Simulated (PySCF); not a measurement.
ClH5InNO2, neutral, multiplicity 1. Atoms are numbered in the order given.

```xyz
10

In    -0.1495    -0.1922     0.1305
Cl    -0.0442     2.1865    -0.0674
O      0.9351    -1.0919     1.5775
H      0.5353    -1.0337     2.4551
O     -1.7265    -1.1156    -0.7232
H     -2.4297    -0.4828    -0.9252
N      1.5482    -0.8253    -1.3048
H      2.2096    -1.3254    -0.7049
H      2.0230    -0.0237    -1.7237
H      1.2353    -1.4504    -2.0497
```

The structure is a stationary point at B3LYP-D3(BJ)/def2-SVP. The structure was generated by enumeration; whether it is a known compound was not checked. The def2 effective core potentials stand for the cores of In; spin–orbit coupling is left out. One conformer was computed; it need not be the lowest.

All values below come from PySCF 2.14.0 with TDDFT-PBE/def2-SVPD.

Vertical excitations. The molecule is in vacuum.

**Question.** Give excitation energies, oscillator strengths and character. (Estimate from the structure and the level; the computed values follow.)

**Answer.** 
| state | energy (eV) | λ (nm) | f | main pairs |
|---|---|---|---|---|
| S1 | 4.30 | 288 | 0.017 | HOMO→LUMO 88 % |
| S2 | 4.35 | 285 | 0.029 | HOMO−1→LUMO 89 % |
| S3 | 4.74 | 262 | 0.046 | HOMO−2→LUMO 90 % |
| S4 | 4.84 | 256 | 0.030 | HOMO−3→LUMO 97 % |
| S5 | 5.48 | 226 | 0.027 | HOMO−4→LUMO 62 %, HOMO→LUMO+1 17 %, HOMO−1→LUMO+1 14 % |
| S6 | 5.59 | 222 | 0.007 | HOMO→LUMO+1 60 %, HOMO−1→LUMO+1 27 %, HOMO−5→LUMO 12 % |
| S7 | 5.69 | 218 | 0.088 | HOMO−5→LUMO 70 % |
| S8 | 5.78 | 215 | 0.034 | HOMO−1→LUMO+1 52 %, HOMO−4→LUMO 15 %, HOMO−2→LUMO+1 13 %, HOMO→LUMO+1 11 % |
| S9 | 6.02 | 206 | 0.016 | HOMO−2→LUMO+1 83 % |
| S10 | 6.25 | 198 | 0.035 | HOMO−3→LUMO+1 87 % |
| T1 | 3.96 | 313 | 0 | HOMO→LUMO 98 % |
| T2 | 4.01 | 309 | 0 | HOMO−1→LUMO 99 % |
| T3 | 4.33 | 286 | 0 | HOMO−2→LUMO 97 % |
| T4 | 4.57 | 272 | 0 | HOMO−3→LUMO 99 % |
Triplets are in the Tamm–Dancoff approximation, which puts them higher than full response would, so one can lie above its singlet here.
